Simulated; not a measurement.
Start from `[CH3][Al]([Cl])[O][SiH3]` and change one atom or group to get `[OH][Al]([Cl])[O][SiH3]`.

PBE0-D4/def2-TZVP geometries, multiplicity 1. Each molecule was computed in one conformer, which needn't be the lowest.

| property | `[CH3][Al]([Cl])[O][SiH3]` |
| --- | --- |
| LUMO energy (PBE0/def2-TZVPP) / eV | -0.49 |
| HOMO energy (B3LYP/def2-TZVPP) / eV | -8.48 |
| size of the dipole moment (PBE/def2-TZVPP) / D | 1.66 |
| LUMO energy (ωB97M-V/def2-TZVPP) / eV | 1.04 |
| HOMO energy (ωB97M-V/def2-TZVPP) / eV | -10.96 |
| HOMO energy (PBE0/def2-TZVPP) / eV | -8.70 |

Q: What does the change do to each property? (Estimate.)

A: the program gave:
```tsv
property	`[OH][Al]([Cl])[O][SiH3]`	shift
LUMO energy (PBE0/def2-TZVPP) / eV	-0.90	-0.41
HOMO energy (B3LYP/def2-TZVPP) / eV	-8.67	-0.19
size of the dipole moment (PBE/def2-TZVPP) / D	1.87	0.21
LUMO energy (ωB97M-V/def2-TZVPP) / eV	0.72	-0.32
HOMO energy (ωB97M-V/def2-TZVPP) / eV	-11.19	-0.23
HOMO energy (PBE0/def2-TZVPP) / eV	-8.90	-0.20
```

With PBE0 the HOMO falls by 0.20 eV and the LUMO falls by 0.41 eV, so the gap narrows by about 0.21 eV. PBE moves the HOMO by -0.15 eV and ωB97M-V by -0.23 eV. Dipoles are sizes alone; their direction can turn.

B3LYP here is the variant with VWN-RPA as its local correlation; programs differ in this.

Positive LUMOs are unbound, so they and the gaps depend on the basis.

Wall times of runs on species here (9 to 11 atoms): PBE0-D4/def2-TZVPP single point (2 runs), 2.9 to 4.2 s each; B97M-V/def2-TZVPP single point (2 runs), 7 to 9 s each; PBE0-D4/def2-TZVP relaxation (2 runs), 21 s to 2.9 min each; PBE0-D4/def2-TZVP vibrational analysis (2 runs), 1.9 to 3.7 min each. They ran on 4 threads of Arm Neoverse V1 (where recorded). Some hosts were shared, and the program was a development build.
